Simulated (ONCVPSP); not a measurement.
PBE ONCV dataset for gold (Au), scalar-relativistic all-electron reference.

The input file (ONCVPSP 4.0.1):

```
# ATOM AND REFERENCE CONFIGURATION
# atsym  z   nc   nv     iexc    psfile
  Au 79.00   11    3        4      upf
#
#   n    l    f
    1    0    2.00
    2    0    2.00
    2    1    6.00
    3    0    2.00
    3    1    6.00
    3    2   10.00
    4    0    2.00
    4    1    6.00
    4    2   10.00
    5    0    2.00
    5    1    6.00
    4    3   14.00
    5    2    9.00
    6    0    2.00
#
# PSEUDOPOTENTIAL AND OPTIMIZATION
# lmax
    3
#
#   l,   rc,      ep,       ncon, nbas, qcut
    0    2.10    0.00    3    8    2.60
    1    1.80    0.43    4    8    4.10
    2    1.55    0.00    5   10    6.20
    3    0.50    0.00    4    9   32.50
#
# LOCAL POTENTIAL
# lloc, lpopt,  rc(5),   dvloc0
    3    5    0.50    0.00
#
# VANDERBILT-KLEINMAN-BYLANDER PROJECTORs
# l, nproj, debl
    0    2    1.80
    1    2    2.90
    2    2    2.60
    3    0    3.50
#
# MODEL CORE CHARGE
# icmod, fcfact, rcfact
    3    3.00    1.55
#
# LOG DERIVATIVE ANALYSIS
# epsh1, epsh2, depsh
   -5.00    5.00    0.04
#
# OUTPUT GRID
# rlmax, drl
    6.00    0.01
#
# TEST CONFIGURATIONS
# ncnf
    4
# nvcnf
#   n    l    f
    3
    4    3   14.00
    5    2   10.00
    6    0    1.00
#
    3
    4    3   14.00
    5    2   10.00
    6    0    0.00
#
    3
    4    3   14.00
    5    2    9.00
    6    0    0.00
#
    3
    4    3   14.00
    5    2    7.00
    6    0    0.00
#
```

Command:

```bash
oncvpsp.x < Au.dat > Au.out
```

Resulting log (shortened: citation, most of the input echo, consistency checks and plot data are left out):

```
[... start of the log left out ...]
         0.00010     0.00272       41.62
         0.00001     0.00027       74.90

Calculating optimized projector #   2

 for l=   0

    Fraction of norm inside rc  0.116380
    Optimizing pswf for qcut=   2.60 a_B^-1,  ecut=   3.38 Ha
    Residual kinetic energy error=  5.50D-02 Ha

    Energy error per electron        Cutoff
         Ha          eV             Ha
         0.01000     0.27211        4.47
         0.00100     0.02721       15.24
         0.00010     0.00272       39.78
         0.00001     0.00027       77.23

   Wellstate for l =  1  n =  7
     eigenvalue =   0.4300
     asymptotic potential =   0.9300
     half-point radius =  7.0439

   Wellstate for l =  1  n =  8
     eigenvalue =   3.3300
     asymptotic potential =   3.8300
     half-point radius =  3.6552

Calculating optimized projector #   1

 for l=   1

    Fraction of norm inside rc  0.046541
    Optimizing pswf for qcut=   4.10 a_B^-1,  ecut=   8.41 Ha

optimize: ERROR ps0norm > uunorm, code will stop
```

The run stopped because the continuity conditions at rc already need more norm inside rc than the all-electron wave has, so norm conservation cannot be met.

The run took about 0.64 s on one core of a shared server CPU.
